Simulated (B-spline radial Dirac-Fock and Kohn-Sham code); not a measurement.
## X-ray form factors of californium in several charge states

Model: Dirac-Fock densities. Program: a radial atomic solver.

Configurations: Cf⁸²⁺ [Ne] 3s2 3p4; Cf⁸³⁺ [Ne] 3s2 3p3; Cf⁸⁵⁺ [Ne] 3s2 3p1; Cf⁸⁶⁺ [Ne] 3s2; Cf⁸⁷⁺ [Ne] 3s1. The first column is f₀ of Cf⁸²⁺, the others are differences from it.

```
s (Å⁻¹)   Cf⁸²⁺  Δ Cf⁸³⁺  Δ Cf⁸⁵⁺  Δ Cf⁸⁶⁺  Δ Cf⁸⁷⁺
      0  16.000   -1.000   -3.000   -4.000   -5.000
    0.1  15.990   -0.999   -2.996   -3.994   -4.993
    0.2  15.960   -0.994   -2.983   -3.977   -4.972
    0.3  15.910   -0.987   -2.961   -3.949   -4.937
    0.4  15.840   -0.977   -2.932   -3.910   -4.889
    0.5  15.752   -0.964   -2.894   -3.860   -4.827
    0.7  15.520   -0.931   -2.796   -3.729   -4.666
    0.9  15.220   -0.888   -2.669   -3.562   -4.459
    1.1  14.859   -0.837   -2.519   -3.362   -4.213
    1.4  14.223   -0.749   -2.257   -3.015   -3.783
```

Values without a named source are computed, but for edge energies of neutral atoms, which are taken from tables.
